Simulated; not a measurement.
WS2(SMe)2 (C₂H₆S₄W). Total charge 0; singlet. Geometry PBE-D4/def2-SVP.

```xyz
13

W    -0.647    1.413   -0.667
S     0.884    2.212    0.624
S    -1.727    2.925   -1.739
S    -2.208    0.293    0.637
C    -1.194   -0.624    1.871
H    -0.522   -1.350    1.378
H    -1.906   -1.174    2.517
H    -0.600    0.088    2.475
S     0.366    0.063   -2.262
C     1.688   -0.824   -1.335
H     2.442   -0.098   -0.975
H     2.148   -1.537   -2.046
H     1.274   -1.387   -0.478
```

In the def2 sets W takes a core potential; there is no spin–orbit coupling. B3LYP takes the VWN-RPA correlation. The restricted singlet is unstable towards broken spin symmetry in Hartree–Fock (as tested in another run); at LDA (SPW92)/def2-TZVP, PBE-D4/def2-TZVP, r2SCAN-D4/def2-TZVP, B3LYP-D4/def2-TZVP and others this wasn't settled.

(1) Estimate the orbital energies around the gap (eV) with LDA (SPW92)/def2-TZVP, PBE-D4/def2-TZVP, r2SCAN-D4/def2-TZVP, B3LYP-D4/def2-TZVP, PBE0-D4/def2-SVP.

## Answers

(1) 
```tsv
orbital	LDA (SPW92)/def2-TZVP	PBE-D4/def2-TZVP	r2SCAN-D4/def2-TZVP	B3LYP-D4/def2-TZVP	PBE0-D4/def2-SVP
HOMO−13	-11.08	-11.00	-11.46	-12.33	-12.67
HOMO−12	-10.89	-10.82	-11.28	-12.13	-12.48
HOMO−11	-10.16	-10.00	-10.39	-11.06	-11.50
HOMO−10	-10.02	-9.87	-10.25	-10.91	-11.35
HOMO−9	-8.69	-8.54	-8.90	-9.61	-10.05
HOMO−8	-8.46	-8.32	-8.67	-9.38	-9.78
HOMO−7	-8.32	-8.18	-8.53	-9.22	-9.61
HOMO−6	-8.23	-8.08	-8.41	-9.09	-9.49
HOMO−5	-7.90	-7.76	-8.08	-8.77	-9.12
HOMO−4	-7.64	-7.48	-7.77	-8.39	-8.77
HOMO−3	-7.05	-6.91	-7.20	-7.82	-8.09
HOMO−2	-7.03	-6.89	-7.19	-7.80	-8.06
HOMO−1	-6.39	-6.24	-6.51	-7.09	-7.38
HOMO	-6.23	-6.11	-6.37	-6.92	-7.20
LUMO	-3.84	-3.67	-3.68	-3.16	-3.06
LUMO+1	-3.63	-3.45	-3.46	-2.98	-2.84
LUMO+2	-2.93	-2.72	-2.67	-2.22	-1.97
LUMO+3	-2.56	-2.37	-2.32	-1.84	-1.67
LUMO+4	-2.22	-2.03	-1.95	-1.51	-1.26
LUMO+5	-0.61	-0.41	-0.02	0.12	0.67
```

Time and hardware: 5 timed runs behind this (inputs of 13 atoms) took 3 to 7.5 s of wall time each (median 6.5 s), on 2 threads of AMD EPYC 7R13, plus one NVIDIA H100 GPU for 4 of the runs. For example: PBE-D4/def2-TZVP single point, 3 s on one NVIDIA H100 GPU, with 2 threads; PBE0-D4/def2-SVP single point, 5.5 s on 2 threads; B3LYP-D4/def2-TZVP single point, 6.5 s on one NVIDIA H100 GPU, with 2 threads; r2SCAN-D4/def2-TZVP single point, 6.5 s on one NVIDIA H100 GPU, with 2 threads. Each time covers all that its run computed. The hosts and some GPUs were shared, so the times are rough. The program was a development build.
